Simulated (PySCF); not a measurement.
CH11NSSi3.
Cartesian coordinates in Å at the GFN2-xTB level; atoms count from 1:
```xyz
17
CH11NSSi3 angstrom
C      1.8896   -0.2025   -1.3904
Si     0.7649   -0.9297   -0.0562
S      1.9548   -1.0988    1.7346
N     -0.6278    0.0607    0.2774
Si    -0.4237    1.7200    0.8029
Si    -2.2050   -0.4646   -0.2558
H      1.4027   -0.2220   -2.3602
H      2.1474    0.8287   -1.1652
H      2.8139   -0.7661   -1.4674
H      0.2968   -2.2758   -0.3769
H      0.9419   -1.2536    2.5702
H     -1.4654    1.9773    1.7957
H     -0.5611    2.6132   -0.3516
H      0.9047    1.8463    1.3938
H     -2.2953   -1.8998    0.0046
H     -2.3528   -0.1957   -1.6894
H     -3.1927    0.2745    0.5241
```

Method used: TDDFT wB97X-D/def2-SVPD, vertical, gas phase, core orbitals frozen in the response (PySCF).

Ground-to-excited transition dipoles (e·a0, same axes as the geometry; the sign carries no meaning), for the states with f of 0.002 or more among the lowest 7:

```
state  E (eV)      μx      μy      μz
   S1   6.254  -0.012  -0.141   0.012
   S2   6.480   0.097  -0.165   0.132
   S3   6.642   0.111  -0.529  -0.035
   S4   6.919   0.159   0.046   0.144
   S5   7.100   0.364  -0.185   0.271
   S6   7.305   0.209  -0.026  -0.003
   S7   7.601   0.186  -0.278   0.426
```

(1) Work out the oscillator strengths.

(2) Which bond between heavy atoms lies closest to the direction of the S7 transition dipole?

(3) What angle do the transition dipoles of S3 and S5 make?

(4) What peak molar absorption coefficient would the strongest computed level give as a lone Gaussian band 0.4 eV wide at half height?

Answers

(1) f = (2/3) ΔE |μ|² with ΔE in hartree (27.2114 eV).

```tsv
state	|μ|² (au)	|μ| (D)	f
S1	0.020	0.36	0.003
S2	0.054	0.59	0.009
S3	0.293	1.38	0.048
S4	0.048	0.56	0.008
S5	0.240	1.25	0.042
S6	0.045	0.54	0.008
S7	0.293	1.38	0.055
```

(2) Si2–S3, at 28° from it; next C1–Si2 at 57°.

(3) |cos θ| = |μa·μb| / (|μa| |μb|) = 0.49, so θ ≈ 61° (taken between 0 and 90°, since the signs are arbitrary).

(4) ε(max) = 2.175×10⁸ f / FWHM, with the width in cm⁻¹. S7: 2.175×10⁸ × 0.0546 / 3226 ≈ 3700 L mol⁻¹ cm⁻¹.

One conformer stands for the species.

Without π bonds the low states may be Rydberg-like; a valence basis with one diffuse set may place them up to an eV too high.

Timing: the TDDFT wB97X-D/def2-SVPD run behind this (17 atoms in its input) needed 1.9 min of wall time on one thread of Intel Xeon at 2.5 GHz, with a peak memory of 1 GiB. The host was shared, so the time is rough.
